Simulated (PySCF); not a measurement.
PySCF input file for Be(Cl)(SMe) (CH3BeClS), SMILES C[S][Be][Cl], HF/def2-TZVPD. Geometry optimised at B3LYP-D3(BJ)/def2-SVP. The values are those of a single conformer.

```python
import numpy as np
from pyscf import gto, scf, dft, lo
from pyscf.data import radii
from pyscf.prop.polarizability import rks as pol

mol = gto.M(
    atom='''
    Be    0.26602434   -0.50730138    0.00000000
    Cl   -0.15425151   -2.27571701    0.00000000
    S     0.70943352    1.33305960   -0.00000000
    C    -0.97953072    2.09492186   -0.00000000
    H    -1.54395114    1.81771391    0.90018484
    H    -0.82767137    3.18248197    0.00000001
    H    -1.54395116    1.81771391   -0.90018483
    ''',
    basis='def2-TZVPD',
    charge=0,
    spin=0,
    symmetry=True,
    max_memory=1600,
    verbose=4,
)
mf = scf.RHF(mol).density_fit(auxbasis='def2-universal-jkfit')
mf.conv_tol = 1e-10
mf.max_cycle = 100
mf.kernel()
mf.analyze()

dm = mf.make_rdm1()
dma, dmb = (dm[0], dm[1]) if dm.ndim == 3 else (dm / 2, dm / 2)
S, Zs, sl = mol.intor('int1e_ovlp'), mol.atom_charges(), mol.aoslice_by_atom()[:, 2:]
def atom_sum(d, blocks=sl):
    return np.array([d[p0:p1].sum() for p0, p1 in blocks])
pop = {'Mulliken': (atom_sum(np.diag(dma @ S)), atom_sum(np.diag(dmb @ S)))}
for name, c in (('lowdin', lo.orth_ao(mol, 'lowdin', pre_orth_ao=None)), ('meta_lowdin', lo.orth_ao(mol, 'meta_lowdin'))):
    c = S @ c
    pop[name] = (atom_sum(np.diag(c.T @ dma @ c)), atom_sum(np.diag(c.T @ dmb @ c)))
orbo = mf.mo_coeff[:, mf.mo_occ > 0]
c = S @ lo.vec_lowdin(lo.iao.iao(mol, orbo), S)
ref = lo.iao.reference_mol(mol).aoslice_by_atom()[:, 2:]
pop['IAO'] = (atom_sum(np.diag(c.T @ dma @ c), ref), atom_sum(np.diag(c.T @ dmb @ c), ref))
for name, (a, b) in pop.items():
    print(name, 'charges', (Zs - a - b).round(4), 'spin', (a - b).round(4))
PS, RS = (dma + dmb) @ S, (dma - dmb) @ S
mayer = np.array([[(PS[a:b, c:d] * PS[c:d, a:b].T + RS[a:b, c:d] * RS[c:d, a:b].T).sum() for c, d in sl] for a, b in sl])
c = S @ lo.orth_ao(mol, 'lowdin', pre_orth_ao=None)
wa, wb = c.T @ dma @ c, c.T @ dmb @ c
wiberg = np.array([[2 * (wa[a:b, e:f]**2 + wb[a:b, e:f]**2).sum() for e, f in sl] for a, b in sl])
for i in range(mol.natm):
    for j in range(i):
        if max(mayer[i, j], wiberg[i, j]) > 0.1:
            print(f'bond order {mol.atom_symbol(j)}{j + 1}-{mol.atom_symbol(i)}{i + 1}: Mayer {mayer[i, j]:.3f}, Wiberg (Lowdin) {wiberg[i, j]:.3f}')
# multipoles about the centre of nuclear charge
Zn = np.array([gto.charge(mol.atom_pure_symbol(i)) for i in range(mol.natm)])
O = Zn @ mol.atom_coords() / Zn.sum()
R = mol.atom_coords() - O
with mol.with_common_orig(O):
    r, rr = mol.intor('int1e_r'), mol.intor('int1e_rr').reshape(3, 3, mol.nao, mol.nao)
dip = (Zs @ R - np.einsum('xij,ij->x', r, dma + dmb)) * 2.541746473
q2 = np.einsum('a,ax,ay->xy', Zs, R, R) - np.einsum('xyij,ij->xy', rr, dma + dmb)
quad = (1.5 * q2 - 0.5 * np.trace(q2) * np.eye(3)) * 1.3450342
print('dipole / D', dip.round(4), 'traceless quadrupole (Buckingham) / D A', quad.round(4))
# charges fitted to the electrostatic potential on shells of 1.4 to 2.0 van der Waals radii
rv = radii.VDW[Zn]
leb = dft.LebedevGrid.MakeAngularGrid(50)[:, :3]
pts = np.vstack([p for s in (1.4, 1.6, 1.8, 2.0) for i in range(mol.natm) for p in [mol.atom_coord(i) + s * rv[i] * leb]
                 for p in [p[(np.linalg.norm(p[:, None] - mol.atom_coords(), axis=2) >= s * rv - 1e-6).all(1)]]])
A = 1 / np.linalg.norm(pts[:, None] - mol.atom_coords(), axis=2)
V = A @ Zs - np.hstack([np.einsum('gij,ij->g', mol.intor('int1e_grids', grids=p), dma + dmb) for p in np.array_split(pts, 40)])
n = mol.natm
esp = np.linalg.solve(np.block([[A.T @ A, np.ones((n, 1))], [np.ones((1, n)), np.zeros((1, 1))]]), np.r_[A.T @ V, mol.charge])[:n]
print('ESP charges', esp.round(4))
p = pol.Polarizability(mf)
p.max_cycle_cphf = 60
try:
    alpha = p.polarizability()
except RuntimeError as err:
    print('polarisability failed:', err)
```

Output:

```
PySCF version 2.14.0

[INPUT] verbose = 4
[INPUT] num. atoms = 7
[INPUT] num. electrons = 46
[INPUT] charge = 0
[INPUT] spin (= nelec alpha-beta = 2S) = 0
[INPUT] symmetry True subgroup None
[INPUT] Mole.unit = angstrom
[INPUT] Symbol           X                Y                Z      unit          X                Y                Z       unit  Magmom
[INPUT]  1 Be     0.266024340000  -0.507301380000   0.000000000000 AA    0.502713145068  -0.958660670814   0.000000000000 Bohr   0.0
[INPUT]  2 Cl    -0.154251510000  -2.275717010000   0.000000000000 AA   -0.291493108201  -4.300481885914   0.000000000000 Bohr   0.0
[INPUT]  3 S      0.709433520000   1.333059600000   0.000000000000 AA    1.340635056386   2.519117551722   0.000000000000 Bohr   0.0
[INPUT]  4 C     -0.979530720000   2.094921860000   0.000000000000 AA   -1.851044791398   3.958828567764   0.000000000000 Bohr   0.0
[INPUT]  5 H     -1.543951140000   1.817713910000   0.900184840000 AA   -2.917644804310   3.434981462712   1.701102809085 Bohr   0.0
[INPUT]  6 H     -0.827671370000   3.182481970000   0.000000010000 AA   -1.564072210444   6.014019319666   0.000000018897 Bohr   0.0
[INPUT]  7 H     -1.543951160000   1.817713910000  -0.900184830000 AA   -2.917644842105   3.434981462712  -1.701102790188 Bohr   0.0

nuclear repulsion = 147.992263353554
point group symmetry = Cs
symmetry origin: [ 8.21620134e-10 -5.75134070e-09  8.21620057e-10]
symmetry axis x: [ 1.0000000e+00  1.1694324e-09 -3.1166397e-10]
symmetry axis y: [ 1.16943240e-09 -1.00000000e+00 -3.14574359e-10]
symmetry axis z: [ 3.11663970e-10 -3.14574358e-10  1.00000000e+00]
num. orbitals of irrep A' = 119
num. orbitals of irrep A" = 59
number of shells = 70
number of NR pGTOs = 260
number of NR cGTOs = 178
basis = def2-TZVPD
ecp = {}


[settings echo left out]
init E= -911.749318849885
HOMO (A") = -0.295027540876875  LUMO (A') = 0.00220555927370044  gap/eV = 8.08812
cycle= 1 E= -911.38234091112  delta_E= 0.367  |g|= 0.365  |ddm|= 2.02
[...]
MO #119 (A" #39), energy= 2.11853803974979 occ= 0
MO #120 (A' #81), energy= 2.14042140777891 occ= 0
MO #121 (A" #40), energy= 2.19483788336416 occ= 0
MO #122 (A' #82), energy= 2.21819692983588 occ= 0
MO #123 (A" #41), energy= 2.26034491655848 occ= 0
MO #124 (A' #83), energy= 2.26505275012175 occ= 0
MO #125 (A' #84), energy= 2.29001987831895 occ= 0
MO #126 (A" #42), energy= 2.30260390106253 occ= 0
MO #127 (A' #85), energy= 2.31234031797999 occ= 0
MO #128 (A" #43), energy= 2.34615365824346 occ= 0
MO #129 (A' #86), energy= 2.34904936203391 occ= 0
MO #130 (A' #87), energy= 2.35355238407154 occ= 0
MO #131 (A' #88), energy= 2.40190906181039 occ= 0
MO #132 (A" #44), energy= 2.41020863466622 occ= 0
MO #133 (A' #89), energy= 2.41042820411571 occ= 0
MO #134 (A" #45), energy= 2.43012457957687 occ= 0
MO #135 (A' #90), energy= 2.43834903937085 occ= 0
MO #136 (A' #91), energy= 2.45161737036225 occ= 0
MO #137 (A" #46), energy= 2.4817997610916 occ= 0
MO #138 (A' #92), energy= 2.59160559348432 occ= 0
MO #139 (A' #93), energy= 2.64725729509999 occ= 0
MO #140 (A" #47), energy= 2.65885651791199 occ= 0
MO #141 (A' #94), energy= 2.67273254778718 occ= 0
MO #142 (A" #48), energy= 2.72523273851738 occ= 0
MO #143 (A' #95), energy= 2.75447823276251 occ= 0
MO #144 (A" #49), energy= 2.75653199797921 occ= 0
MO #145 (A' #96), energy= 2.76661624804897 occ= 0
MO #146 (A" #50), energy= 2.83896984873845 occ= 0
MO #147 (A' #97), energy= 2.87351996398894 occ= 0
MO #148 (A' #98), energy= 2.92523459991988 occ= 0
MO #149 (A" #51), energy= 2.96101189502855 occ= 0
MO #150 (A' #99), energy= 3.00091866750762 occ= 0
MO #151 (A' #100), energy= 3.11626321871342 occ= 0
MO #152 (A' #101), energy= 3.20298919953906 occ= 0
MO #153 (A' #102), energy= 3.35867213688142 occ= 0
MO #154 (A" #52), energy= 3.4929675878758 occ= 0
MO #155 (A' #103), energy= 3.51348690830059 occ= 0
MO #156 (A" #53), energy= 3.66129879440639 occ= 0
MO #157 (A' #104), energy= 3.68085651469466 occ= 0
MO #158 (A" #54), energy= 3.71120189744494 occ= 0
MO #159 (A' #105), energy= 3.91695589234378 occ= 0
MO #160 (A" #55), energy= 3.95147707736811 occ= 0
MO #161 (A' #106), energy= 3.98068762913778 occ= 0
MO #162 (A' #107), energy= 4.05897169674463 occ= 0
MO #163 (A" #56), energy= 4.64599811252565 occ= 0
MO #164 (A' #108), energy= 4.69566478219302 occ= 0
MO #165 (A' #109), energy= 4.87912229840105 occ= 0
MO #166 (A" #57), energy= 5.83384713091655 occ= 0
MO #167 (A' #110), energy= 5.94713247174874 occ= 0
MO #168 (A' #111), energy= 7.07782791995169 occ= 0
MO #169 (A' #112), energy= 8.80196288630097 occ= 0
MO #170 (A" #58), energy= 9.71226883879118 occ= 0
MO #171 (A' #113), energy= 10.0049718771292 occ= 0
MO #172 (A' #114), energy= 10.1232162096014 occ= 0
MO #173 (A" #59), energy= 11.5824892308484 occ= 0
MO #174 (A' #115), energy= 11.6115051994211 occ= 0
MO #175 (A' #116), energy= 11.936384337328 occ= 0
MO #176 (A' #117), energy= 20.0154254558457 occ= 0
MO #177 (A' #118), energy= 23.3554877334922 occ= 0
MO #178 (A' #119), energy= 25.859285273125 occ= 0
 ** Mulliken pop on meta-lowdin orthogonal AOs  **
 ** Mulliken pop  **
pop of  0 Be 1s           1.99999
pop of  0 Be 2s           0.53209
pop of  0 Be 3s           0.00726
pop of  0 Be 4s           0.00031
pop of  0 Be 5s           0.00103
pop of  0 Be 2px          0.01476
pop of  0 Be 2py          0.03032
pop of  0 Be 2pz          0.03496
pop of  0 Be 3px          0.00574
pop of  0 Be 3py          0.02288
pop of  0 Be 3pz          0.00655
pop of  0 Be 4px          0.00009
pop of  0 Be 4py          0.00098
pop of  0 Be 4pz          0.00006
pop of  0 Be 5px          0.00166
pop of  0 Be 5py          0.01521
pop of  0 Be 5pz          0.00112
pop of  0 Be 3dxy         0.00273
pop of  0 Be 3dyz         0.00555
pop of  0 Be 3dz^2        0.00056
pop of  0 Be 3dxz         0.00052
pop of  0 Be 3dx2-y2      0.00175
pop of  1 Cl 1s           2.00000
pop of  1 Cl 2s           1.99995
pop of  1 Cl 3s           1.91579
pop of  1 Cl 4s           0.00479
pop of  1 Cl 5s           0.00095
pop of  1 Cl 6s           0.00077
pop of  1 Cl 2px          1.99999
pop of  1 Cl 2py          1.99999
pop of  1 Cl 2pz          1.99999
pop of  1 Cl 3px          1.95858
pop of  1 Cl 3py          1.80183
pop of  1 Cl 3pz          1.97221
pop of  1 Cl 4px          0.00159
pop of  1 Cl 4py          0.00073
pop of  1 Cl 4pz          0.00212
pop of  1 Cl 5px          0.00039
pop of  1 Cl 5py          0.00277
pop of  1 Cl 5pz          0.00034
pop of  1 Cl 6px          0.00018
pop of  1 Cl 6py          0.00018
pop of  1 Cl 6pz          0.00017
pop of  1 Cl 7px          0.00013
pop of  1 Cl 7py          0.00022
pop of  1 Cl 7pz          0.00012
pop of  1 Cl 3dxy         0.00734
pop of  1 Cl 3dyz         0.00577
pop of  1 Cl 3dz^2        0.00462
pop of  1 Cl 3dxz         0.00030
pop of  1 Cl 3dx2-y2      0.01196
pop of  1 Cl 4dxy         0.00148
pop of  1 Cl 4dyz         0.00291
pop of  1 Cl 4dz^2        0.00016
pop of  1 Cl 4dxz         0.00017
pop of  1 Cl 4dx2-y2      0.00072
pop of  1 Cl 5dxy         0.00071
pop of  1 Cl 5dyz         0.00168
pop of  1 Cl 5dz^2        0.00084
pop of  1 Cl 5dxz         0.00012
pop of  1 Cl 5dx2-y2      0.00220
pop of  1 Cl 4f-3         0.00087
pop of  1 Cl 4f-2         0.00007
pop of  1 Cl 4f-1         0.00068
pop of  1 Cl 4f+0         0.00020
pop of  1 Cl 4f+1         0.00007
pop of  1 Cl 4f+2         0.00026
pop of  1 Cl 4f+3         0.00076
pop of  2 S 1s            2.00000
pop of  2 S 2s            1.99995
pop of  2 S 3s            1.76139
pop of  2 S 4s            0.00380
pop of  2 S 5s            0.00176
pop of  2 S 6s            0.00117
pop of  2 S 2px           1.99997
pop of  2 S 2py           1.99998
pop of  2 S 2pz           1.99999
pop of  2 S 3px           1.31444
pop of  2 S 3py           1.52932
pop of  2 S 3pz           1.93093
pop of  2 S 4px           0.00226
pop of  2 S 4py           0.00292
pop of  2 S 4pz           0.00777
pop of  2 S 5px           0.00044
pop of  2 S 5py           0.00347
pop of  2 S 5pz           0.00045
pop of  2 S 6px           0.00028
pop of  2 S 6py           0.00024
pop of  2 S 6pz           0.00034
pop of  2 S 7px           0.00013
pop of  2 S 7py           0.00022
pop of  2 S 7pz           0.00011
pop of  2 S 3dxy          0.00842
pop of  2 S 3dyz          0.00767
pop of  2 S 3dz^2         0.00934
pop of  2 S 3dxz          0.00134
pop of  2 S 3dx2-y2       0.02029
pop of  2 S 4dxy          0.00124
pop of  2 S 4dyz          0.00328
pop of  2 S 4dz^2         0.00017
pop of  2 S 4dxz          0.00035
pop of  2 S 4dx2-y2       0.00052
pop of  2 S 5dxy          0.00100
pop of  2 S 5dyz          0.00084
pop of  2 S 5dz^2         0.00120
pop of  2 S 5dxz          0.00022
pop of  2 S 5dx2-y2       0.00181
pop of  2 S 4f-3          0.00113
pop of  2 S 4f-2          0.00001
pop of  2 S 4f-1          0.00113
pop of  2 S 4f+0          0.00076
pop of  2 S 4f+1          0.00045
pop of  2 S 4f+2          0.00028
pop of  2 S 4f+3          0.00036
pop of  3 C 1s            1.99999
pop of  3 C 2s            1.06933
pop of  3 C 3s            0.00214
pop of  3 C 4s            0.00244
pop of  3 C 5s            0.00015
pop of  3 C 6s            0.00057
pop of  3 C 2px           0.98496
pop of  3 C 2py           1.11209
pop of  3 C 2pz           1.13024
pop of  3 C 3px           0.00114
pop of  3 C 3py           0.00113
pop of  3 C 3pz           0.00154
pop of  3 C 4px           0.00165
pop of  3 C 4py           0.00037
pop of  3 C 4pz           0.00033
pop of  3 C 3dxy          0.00217
pop of  3 C 3dyz          0.00129
pop of  3 C 3dz^2         0.00250
pop of  3 C 3dxz          0.00237
pop of  3 C 3dx2-y2       0.00210
pop of  3 C 4dxy          0.00007
pop of  3 C 4dyz          0.00046
pop of  3 C 4dz^2         0.00042
pop of  3 C 4dxz          0.00034
pop of  3 C 4dx2-y2       0.00079
pop of  3 C 5dxy          0.00025
pop of  3 C 5dyz          0.00075
pop of  3 C 5dz^2         0.00067
pop of  3 C 5dxz          0.00038
pop of  3 C 5dx2-y2       0.00064
pop of  3 C 4f-3          0.00101
pop of  3 C 4f-2          0.00000
pop of  3 C 4f-1          0.00037
pop of  3 C 4f+0          0.00001
pop of  3 C 4f+1          0.00133
pop of  3 C 4f+2          0.00002
pop of  3 C 4f+3          0.00003
pop of  4 H 1s            0.87964
pop of  4 H 2s            0.00387
pop of  4 H 3s            0.00196
pop of  4 H 2px           0.00068
pop of  4 H 2py           0.00037
pop of  4 H 2pz           0.00125
pop of  4 H 3px           0.00041
pop of  4 H 3py           0.00056
pop of  4 H 3pz           0.00032
pop of  5 H 1s            0.86898
pop of  5 H 2s            0.00447
pop of  5 H 3s            0.00196
pop of  5 H 2px           0.00021
pop of  5 H 2py           0.00147
pop of  5 H 2pz           0.00019
pop of  5 H 3px           0.00097
pop of  5 H 3py           0.00013
pop of  5 H 3pz           0.00056
pop of  6 H 1s            0.87964
pop of  6 H 2s            0.00387
pop of  6 H 3s            0.00196
pop of  6 H 2px           0.00068
pop of  6 H 2py           0.00037
pop of  6 H 2pz           0.00125
pop of  6 H 3px           0.00041
pop of  6 H 3py           0.00056
pop of  6 H 3pz           0.00032
 [note: PySCF takes these on meta-Lowdin orbitals]
 ** Mulliken atomic charges  **
charge of    0Be =      1.31388
charge of    1Cl =     -0.70766
charge of    2S =     -0.62313
charge of    3C =     -0.32604
charge of    4H =      0.11094
charge of    5H =      0.12106
charge of    6H =      0.11094
Dipole moment(X, Y, Z, Debye): -1.34086,  1.23968,  0.00000
Mulliken charges [ 0.2984 -0.2234 -0.2379 -0.3134  0.1688  0.1388  0.1688] spin [0. 0. 0. 0. 0. 0. 0.]
lowdin charges [-0.2178  0.1539  0.4879 -0.4795  0.019   0.0176  0.019 ] spin [0. 0. 0. 0. 0. 0. 0.]
meta_lowdin charges [ 1.3139 -0.7077 -0.6231 -0.326   0.1109  0.1211  0.1109] spin [0. 0. 0. 0. 0. 0. 0.]
IAO charges [ 1.4666 -0.775  -0.6892 -0.4344  0.1401  0.1518  0.1401] spin [0. 0. 0. 0. 0. 0. 0.]
bond order Be1-Cl2: Mayer 1.261, Wiberg (Lowdin) 1.875
bond order Be1-S3: Mayer 1.254, Wiberg (Lowdin) 1.405
bond order Cl2-S3: Mayer 0.091, Wiberg (Lowdin) 0.204
bond order Be1-C4: Mayer 0.020, Wiberg (Lowdin) 0.258
bond order S3-C4: Mayer 0.738, Wiberg (Lowdin) 1.799
bond order S3-H5: Mayer 0.047, Wiberg (Lowdin) 0.160
bond order C4-H5: Mayer 0.979, Wiberg (Lowdin) 0.957
bond order S3-H6: Mayer 0.029, Wiberg (Lowdin) 0.176
bond order C4-H6: Mayer 0.973, Wiberg (Lowdin) 0.956
bond order H5-H6: Mayer 0.020, Wiberg (Lowdin) 0.120
bond order S3-H7: Mayer 0.047, Wiberg (Lowdin) 0.160
bond order C4-H7: Mayer 0.979, Wiberg (Lowdin) 0.957
bond order H5-H7: Mayer -0.007, Wiberg (Lowdin) 0.118
bond order H6-H7: Mayer 0.020, Wiberg (Lowdin) 0.120
dipole / D [-1.3409  1.2397  0.    ] traceless quadrupole (Buckingham) / D A [[ 2.557  -6.858   0.    ]
 [-6.858  -3.2948  0.    ]
 [ 0.      0.      0.7378]]
ESP charges [ 0.5844 -0.319  -0.3647 -0.3932  0.1448  0.2028  0.1448]
Isotropic polarizability 59.5656146024
Polarizability anisotropy 18.9992186561
 [note: PySCF takes this from the diagonal elements only; the xy element, -2.82 bohr^3 in this frame, is left out, so the full anisotropy is slightly larger]
```

The calculation finished and met its thresholds.
